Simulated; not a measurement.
## Molecular dynamics of B₉H₂N₉

The input (input.yaml):

```yaml
accuracy: low
crystal:
  lattice:
    - [7.53, 0.0, 0.0]
    - [-3.765, 6.521171, 0.0]
    - [0.0, 0.0, 12.0]
  atoms:
    - { symbol: B, position: [-0.00531235, -0.00417975, 0.06959152] }
    - { symbol: "N", position: [0.21698273, 0.10686307, 0.07038425] }
    - { symbol: B, position: [-0.00533348, 0.32914921, 0.06954555] }
    - { symbol: "N", position: [0.21687359, 0.44012183, 0.06966688] }
    - { symbol: B, position: [-0.00540647, 0.66237192, 0.06956361] }
    - { symbol: "N", position: [0.21682069, 0.77339083, 0.06961529] }
    - { symbol: B, position: [0.32788836, -0.00439997, 0.07000706] }
    - { symbol: "N", position: [0.5501466, 0.10681784, 0.06976904] }
    - { symbol: B, position: [0.32798751, 0.32901928, 0.06986188] }
    - { symbol: "N", position: [0.55025178, 0.44031443, 0.06960801] }
    - { symbol: B, position: [0.32796117, 0.66234367, 0.06961338] }
    - { symbol: "N", position: [0.5502166, 0.77359324, 0.06947467] }
    - { symbol: B, position: [0.661296, -0.00420662, 0.06952144] }
    - { symbol: "N", position: [0.88354729, 0.10682289, 0.06931329] }
    - { symbol: B, position: [0.6611045, 0.32895935, 0.06974198] }
    - { symbol: "N", position: [0.88343395, 0.44011881, 0.06965681] }
    - { symbol: B, position: [0.66130587, 0.66245058, 0.06948989] }
    - { symbol: "N", position: [0.88359987, 0.77364821, 0.06938616] }
    - { symbol: H, position: [0.35524655, 0.16628213, 0.31277198] }
    - { symbol: H, position: [0.46898243, 0.21172257, 0.32341673] }
basis:
  ecutwfc: 420.0
kpoints:
  mp_grid: { grid: [2, 2, 1] }
hamiltonian:
  xc: pbesol
scf:
  occupations: { method: fermi_dirac, width: 0.02 }
  lower_state_search: "off"
md:
  timestep: 0.5
  n_steps: 90
  ensemble: nve
  temperature: 2400.0
  initial_velocities: maxwell_boltzmann
  seed: 489658
```

Launched with:

```bash
$ dft run input.yaml --threads 1 --pin off --max-ram 3072MiB --backend cpu --events-out ev --progress --plain --runs-dir out
```

It starts from a relaxed structure.

Output, in part (step lines):

```
md step     0: t =     0.00 fs  T =  2400.0 K  F+E_penalty+E_count = -4835.13717464 eV  E_kin = 5.894256 eV  conserved = -4829.24291869 eV  (8 SCF iters)
md step     1: t =     0.50 fs  T =  2369.7 K  F+E_penalty+E_count = -4835.06136940 eV  E_kin = 5.819727 eV  conserved = -4829.24164287 eV  (8 SCF iters)
md step     2: t =     1.00 fs  T =  2292.9 K  F+E_penalty+E_count = -4834.86743996 eV  E_kin = 5.631131 eV  conserved = -4829.23630945 eV  (8 SCF iters)
md step     3: t =     1.50 fs  T =  2199.7 K  F+E_penalty+E_count = -4834.63401797 eV  E_kin = 5.402240 eV  conserved = -4829.23177822 eV  (8 SCF iters)
md step     4: t =     2.00 fs  T =  2113.5 K  F+E_penalty+E_count = -4834.42438409 eV  E_kin = 5.190718 eV  conserved = -4829.23366593 eV  (8 SCF iters)
md step     5: t =     2.50 fs  T =  2026.3 K  F+E_penalty+E_count = -4834.21457242 eV  E_kin = 4.976355 eV  conserved = -4829.23821738 eV  (5 SCF iters)
md step     6: t =     3.00 fs  T =  1914.3 K  F+E_penalty+E_count = -4833.94078147 eV  E_kin = 4.701401 eV  conserved = -4829.23938093 eV  (4 SCF iters)
md step     7: t =     3.50 fs  T =  1769.4 K  F+E_penalty+E_count = -4833.58246929 eV  E_kin = 4.345424 eV  conserved = -4829.23704486 eV  (5 SCF iters)
[... lines left out ...]
md step    90: t =    45.00 fs  T =  1215.6 K  F+E_penalty+E_count = -4832.21764391 eV  E_kin = 2.985465 eV  conserved = -4829.23217843 eV  (8 SCF iters)
```

The steps, from the saved trajectory:

```tsv
time (fs)	T (K)	potential energy less start (eV)	conserved less start (meV/atom)
0.0	2400	0.000	0.00
1.5	2200	0.503	0.56
3.0	1914	1.196	0.18
4.5	1436	2.381	0.61
6.0	1081	3.255	0.77
7.5	1038	3.355	0.53
9.0	1081	3.251	0.56
10.5	1249	2.836	0.41
12.0	1416	2.424	0.35
13.5	1445	2.357	0.53
15.0	1509	2.197	0.44
16.5	1501	2.212	0.20
18.0	1335	2.629	0.74
19.5	1306	2.694	0.33
21.0	1224	2.902	0.64
22.5	1299	2.717	0.62
24.0	1511	2.190	0.27
25.5	1556	2.084	0.52
27.0	1588	1.998	0.24
28.5	1486	2.254	0.43
30.0	1310	2.689	0.64
31.5	1293	2.730	0.53
33.0	1317	2.667	0.37
34.5	1351	2.590	0.68
36.0	1524	2.159	0.31
37.5	1568	2.055	0.55
39.0	1656	1.837	0.50
40.5	1732	1.645	0.19
42.0	1579	2.030	0.65
43.5	1465	2.301	0.22
45.0	1216	2.920	0.54
```

The run went to its last step. The conserved energy stayed within 0.8 meV per atom of its start (net change 0.54 meV per atom), so the integration is sound. A run of 0.045 ps of so small a system gives no equilibrium averages. Limits of this set-up: slab without dipole correction, no dispersion correction for a molecule that may bind weakly, low accuracy level.

Mean squared displacements from the first frame to the last, about the centre of mass: B 0.02 Å², N 0.03 Å², H 20.88 Å².

Last frame:

```xyz
20
Lattice="7.5300 0.0000 0.0000 -3.7650 6.5212 0.0000 0.0000 0.0000 12.0000" Properties=species:S:1:pos:R:3
B 0.128 -0.107 0.878
N 1.250 0.583 0.882
B -1.220 2.167 0.732
N -0.006 2.879 0.820
B -2.558 4.343 0.989
N -1.222 5.069 1.097
B 2.560 -0.011 0.893
N 3.737 0.767 0.696
B 1.246 2.053 0.897
N 2.399 2.795 0.868
B -0.046 4.310 0.896
N 1.316 5.062 0.620
B 5.134 0.023 0.593
N 6.455 0.769 0.662
B 3.790 2.197 0.736
N 5.051 2.996 0.878
B 2.447 4.311 0.867
N 3.716 5.061 0.976
H -1.944 0.551 3.838
H -2.122 0.184 4.595
```

Time of the run: 8.7 min on 1 thread of Arm Neoverse V1 (shared host), peak memory 0.73 GiB.
